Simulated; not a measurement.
The americium ion Am27+, 68 electrons, occupied as [Xe] 4f14.

All-electron calculation, Dirac Kohn-Sham, LB94 model potential, spin-unpolarised, spherical densities, finite nucleus; Fermi nuclear charge, rms radius 5.9048 fm. Program: a radial shooting solver on a logarithmic mesh with Libxc functionals.

Energy parts (eV):
part                   energy
kinetic            1027463.37
electron-nucleus  -2090835.62
Hartree             254498.37
(The LB94 potential has no energy functional, so no total or exchange-correlation energy is given.)

Orbitals (lengths in bohr, moments of r in powers of bohr; <r^-3> diverges for s and p1/2):
[
 {"orbital": "1s1/2", "occ.": "2", "eigenvalue (eV)": "-126194.5", "<r^-3>": "-", "<1/r>": "129.9", "<r^4>": "1.643e-07"},
 {"orbital": "2s1/2", "occ.": "2", "eigenvalue (eV)": "-24482.41", "<r^-3>": "-", "<1/r>": "33.12", "<r^4>": "0.00002187"},
 {"orbital": "2p1/2", "occ.": "2", "eigenvalue (eV)": "-23707.80", "<r^-3>": "-", "<1/r>": "33.17", "<r^4>": "0.00001232"},
 {"orbital": "2p3/2", "occ.": "4", "eigenvalue (eV)": "-19180.37", "<r^-3>": "39960", "<1/r>": "23.70", "<r^4>": "0.00002462"},
 {"orbital": "3s1/2", "occ.": "2", "eigenvalue (eV)": "-6788.262", "<r^-3>": "-", "<1/r>": "12.01", "<r^4>": "0.0007735"},
 {"orbital": "3p1/2", "occ.": "2", "eigenvalue (eV)": "-6425.186", "<r^-3>": "-", "<1/r>": "11.95", "<r^4>": "0.0006491"},
 {"orbital": "3p3/2", "occ.": "4", "eigenvalue (eV)": "-5371.928", "<r^-3>": "10070", "<1/r>": "9.443", "<r^4>": "0.001071"},
 {"orbital": "3d3/2", "occ.": "4", "eigenvalue (eV)": "-4787.937", "<r^-3>": "1803", "<1/r>": "9.352", "<r^4>": "0.0006707"},
 {"orbital": "3d5/2", "occ.": "6", "eigenvalue (eV)": "-4577.534", "<r^-3>": "1359", "<1/r>": "8.863", "<r^4>": "0.0007728"},
 {"orbital": "4s1/2", "occ.": "2", "eigenvalue (eV)": "-2278.800", "<r^-3>": "-", "<1/r>": "5.170", "<r^4>": "0.01526"},
 {"orbital": "4p1/2", "occ.": "2", "eigenvalue (eV)": "-2111.807", "<r^-3>": "-", "<1/r>": "5.077", "<r^4>": "0.01528"},
 {"orbital": "4p3/2", "occ.": "4", "eigenvalue (eV)": "-1830.614", "<r^-3>": "2723", "<1/r>": "4.211", "<r^4>": "0.02375"},
 {"orbital": "4d3/2", "occ.": "4", "eigenvalue (eV)": "-1561.667", "<r^-3>": "465.1", "<1/r>": "4.050", "<r^4>": "0.02398"},
 {"orbital": "4d5/2", "occ.": "6", "eigenvalue (eV)": "-1509.877", "<r^-3>": "341.0", "<1/r>": "3.878", "<r^4>": "0.02696"},
 {"orbital": "4f5/2", "occ.": "6", "eigenvalue (eV)": "-1156.909", "<r^-3>": "87.73", "<1/r>": "3.650", "<r^4>": "0.02524"},
 {"orbital": "4f7/2", "occ.": "8", "eigenvalue (eV)": "-1142.658", "<r^-3>": "81.81", "<1/r>": "3.586", "<r^4>": "0.02663"},
 {"orbital": "5s1/2", "occ.": "2", "eigenvalue (eV)": "-1015.723", "<r^-3>": "-", "<1/r>": "2.477", "<r^4>": "0.2091"},
 {"orbital": "5p1/2", "occ.": "2", "eigenvalue (eV)": "-945.0255", "<r^-3>": "-", "<1/r>": "2.395", "<r^4>": "0.2315"},
 {"orbital": "5p3/2", "occ.": "4", "eigenvalue (eV)": "-860.7302", "<r^-3>": "837.6", "<1/r>": "2.090", "<r^4>": "0.3303"}
]

The highest occupied level is 5p3/2 at -860.73 eV. Summed over all electrons, <r^2> = 7.949 bohr^2, which gives a Langevin (diamagnetic) susceptibility term of -6.3 x 10^-6 cm^3/mol.

The calculation behind this needed 0.1 s of wall time on one thread (processor not recorded).
